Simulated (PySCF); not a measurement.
Isomers C₄H₁₁FO₂Si:

A. `CC[Si](F)(OC)OC`
B. SMILES CO[SiH](OC)[C@H](C)F
C. `CO[C@@H](F)[C@@H](C)O[SiH3]`

Spectrum 1. ¹H NMR (400 MHz, computed): δ 4.80 (m, 1H), 4.78 (m, 1H), 4.01 (s, 3H), 3.85 (s, 3H), 1.37 (m, 3H). ¹³C{¹H} NMR (computed): δ 91.5 (CH), 52.6 (CH3), 52.5 (CH3), 18.6 (CH3).

Spectrum 2. ¹H NMR (400 MHz, computed): δ 5.13 (m, 1H), 4.86 (s, 3H), 3.97 (m, 1H), 3.83 (s, 3H), 1.31 (d, 3H). ¹³C{¹H} NMR (computed): δ 117.0 (CH), 73.3 (CH), 56.4 (CH3), 20.7 (CH3).

Spectrum 3. ¹H NMR (400 MHz, computed): δ 3.92 (s, 6H), 0.97 (t, 3H), 0.59 (m, 2H). ¹³C{¹H} NMR (computed): δ 52.9 (CH3), 8.7 (CH3), 6.5 (CH2).

Method: GFN2-xTB geometry, shielding tensors at PBE0/pcSseg-1 (GIAO), in PySCF 2.14 (one computed conformer, no solvent model, one averaged value for each set of equivalent atoms, non-relativistic).

Chemical shifts δ = σref − σ; TMS for ¹H (σ = 31.72 ppm), ¹³C (σ = 186.93 ppm), all at this level. Splittings of carbon signals by F and P are missing where no couplings were computed. Where no couplings were computed, multiplicities follow the n + 1 count of equivalent neighbours, and m marks all less simple cases (inequivalent or close neighbours, rings, F or P nearby). Shifts are as computed. Against solution values, carbons near 30 ppm lie about +3 ppm off and those near 130 ppm about +5 ppm. Of 1211 compounds with measured shifts, 218 miss one by over three times the rms of a fit or turn the order of signals round; such compounds aren't used in these exercises.

**Question.** Match each spectrum to its structure.

**Answer.** 1–B, 2–C, 3–A.

- Spectrum 1 (B): 4 ¹³C signals; δC 91.5 is an sp3 CH bonded to F and Si; δC 52.6 is a methyl carbon bonded to O.
- Spectrum 2 (C): 4 ¹³C signals; δC 117.0 is an sp3 CH bonded to F and O; δC 73.3 is an sp3 CH bonded to O.
- Spectrum 3 (A): 3 ¹³C signals; δC 52.9 is a methyl carbon bonded to O; δC 8.7 is a methyl carbon.

Timing: 3 timed runs behind this (PBE0/pcSseg-1 NMR shielding; inputs of 19 atoms) took 38 to 48 s of wall time each, on one thread of Arm Neoverse V1. The hosts were shared, so the times are rough.
